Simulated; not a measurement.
Species: Tm4+. Configuration: [Kr] 4d10 4f11 5p6 5d2 (not the ground configuration). All-electron calculation, scalar-relativistic Kohn-Sham, exchange-only r2SCAN, spin-polarised, spherical densities, finite nucleus; open shells are filled with parallel spins first (spin-orbit coupling, left out, can overturn this in heavy ions); meta-GGA in the generalised Kohn-Sham scheme; Fermi nuclear charge, rms radius 5.2256 fm. Program: a radial shooting solver on a logarithmic mesh with Libxc functionals.

Normalised radial functions P(r) = r R(r), r in bohr:

r,4d up,5d up
0.0009677,0.0000,0.0000
0.001479,0.0000,0.0000
0.002278,0.0001,0.0000
0.00348,0.0004,0.0001
0.005361,0.0012,0.0004
0.008192,0.0039,0.0012
0.01262,0.0122,0.0039
0.01928,0.0361,0.0114
0.02946,0.0992,0.0314
0.04538,0.2483,0.0785
0.06935,0.5132,0.1616
0.1068,0.8071,0.2507
0.1632,0.7366,0.2169
0.2514,-0.1167,-0.0678
0.3842,-1.2272,-0.3799
0.5918,-1.3882,-0.2151
0.9043,-0.6706,0.4020
1.393,-0.1347,0.8355
2.128,-0.0094,0.6637
3.278,-0.0001,0.2324
5.01,0.0000,0.0278

4d up: eigenvalue -239.86 eV, 1 radial node at r = 0.241 bohr, <r> = 0.567 bohr, 90 % of the charge inside 0.849 bohr. 5d up: eigenvalue -41.759 eV, 2 radial nodes at r = 0.232, 0.698 bohr, <r> = 1.76 bohr, 90 % of the charge inside 2.61 bohr.

Cost: the calculation behind this needed 0.21 s of wall time on one thread (processor not recorded).
